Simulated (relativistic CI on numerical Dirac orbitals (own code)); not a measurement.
## One change at a time: Md XLI

Base calculation: Dirac-Coulomb-Breit CI, orbitals from a KLI potential per configuration, model QED, unscaled Slater integrals.

Configurations in the expansion (outside the closed core [Kr]): 4d10.4f14.5s, 4d10.4f14.5p, 4d10.4f14.5d, 4d10.4f13.5s2, 4d10.4f14.5f, 4d10.4f12.5s.5p2, 4d10.4f14.5g, 4d10.4f13.5s.5p, 4d10.4f13.5p2, 4d10.4f12.5s2.5p, 4d10.4f12.5s.5d2, 4d10.4f13.5p.5d, 4d10.4f13.5s.5d, 4d10.4f14.6s, 4d10.4f12.5s2.5d, 4d9.4f14.5s2. Levels of other configurations are missing.

Variants: (1) one mean potential for all configurations. Shifts of the energy above 4d10.4f14.5s 2S_1/2, in eV, for the lowest level and the first level of each name with at least 55 % of one term (blank where a level changes its place among those of its configuration and J or its character, or is not in the variant):

| Level | Base | Δ(1) |
| --- | --- | --- |
| 4d10.4f14.5s 2S_1/2 | 0.000 | 0.000 |
| 4d10.4f14.5p 2P°_1/2 | 88.407 | -0.038 |
| 4d10.4f14.5p 2P°_3/2 | 226.839 | -0.033 |
| 4d10.4f13.5s2 2F°_7/2 | 265.670 | +0.962 |
| 4d10.4f13.5s2 2F°_5/2 | 286.103 | +1.112 |
| 4d10.4f14.5d 2D_3/2 | 361.747 | -0.078 |
| 4d10.4f13.5s.5p 4G_5/2 | 364.526 | +1.095 |
| 4d10.4f14.5d 2D_5/2 | 387.161 | -0.090 |
| 4d10.4f13.5s.5p 4G_11/2 | 483.062 | +1.308 |
| 4d10.4f13.5s.5p 2D_3/2 | 484.799 | +1.325 |
| 4d10.4f13.5s.5p 4F_9/2 | 486.538 | +1.306 |
| 4d10.4f13.5s.5p 4D_1/2 | 502.015 | +1.471 |
| 4d10.4f13.5s.5p 4D_3/2 | 504.106 | +1.469 |
| 4d10.4f13.5s.5p 2F_5/2 | 519.748 | +1.417 |

At this charge energies of transitions that change n are usually good to better than 1 %, and those within a shell (Δn = 0) to a few per cent.

Ionisation energy from the two ground configurations alone: base 1666.26 eV. The NIST ASD value (theoretical) is 1660 eV.

LS names give the leading component of a level, which can be under half, so a name can repeat, a term be missing and a line seem to break the LS rules.

Of two timed runs behind this, the shorter needed 0.74 s of wall time and the longer 1.2 s, on one thread (processor not recorded).
